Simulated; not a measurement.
The gradient vanishes at this geometry of PdH2.

```xyz
3

Pd     0.0092    -0.0245    -0.8135
H      0.8965     0.0122     0.4171
H     -0.9057     0.0123     0.3966
```
Charge 0, spin multiplicity 1.

Question: Is this stationary point a minimum or a saddle point for PBE/def2-TZVP with def2 ECPs, unrestricted? Give the evidence from the Hessian.

Answer: Minimum. Modes (cm⁻¹): 558, 2102, 2186. No other multiplicity that converged ends lower. At this point <S²> = 0.00. Spin–orbit coupling is left out, which matters for heavy atoms.
